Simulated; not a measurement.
Trend from Mn to Bh: ionisation energy by Delta-SCF between NIST ground configurations, and size. Calculated with a radial shooting solver on a logarithmic mesh with Libxc functionals: scalar-relativistic Kohn-Sham, PBE, spin-polarised, spherical densities, point nucleus; open shells are filled with parallel spins first (spin-orbit coupling, left out, can overturn this in heavy ions).

species      configuration  IE (eV)  NIST (eV)       kind  outermost  <r> outermost (bohr)  r at 0.001 e/bohr^3 (bohr)
Mn            [Ar] 3d5 4s2    7.236      7.434       exp.         4s                  3.28                        4.56
Tc            [Kr] 4d5 5s2    6.866      7.119       exp.         5s                  3.51                        4.76
Re       [Xe] 4f14 5d5 6s2    7.660      7.834       exp.         6s                  3.26                        4.69
Bh       [Rn] 5f14 6d5 7s2    9.453        7.7  semi-emp.         7s                  2.99                        4.69

Reference values: NIST Atomic Spectra Database (exp. = measured, semi-emp. = semi-empirical, theory = theoretical value adopted there). Open shells are spherical and high-spin; term and fine-structure splittings are not resolved. Spin-orbit splitting is averaged out at the scalar-relativistic level.

Timing: 8 timed runs behind this needed 0.14 to 0.41 s of wall time each (median 0.25 s), on one thread (processor not recorded).
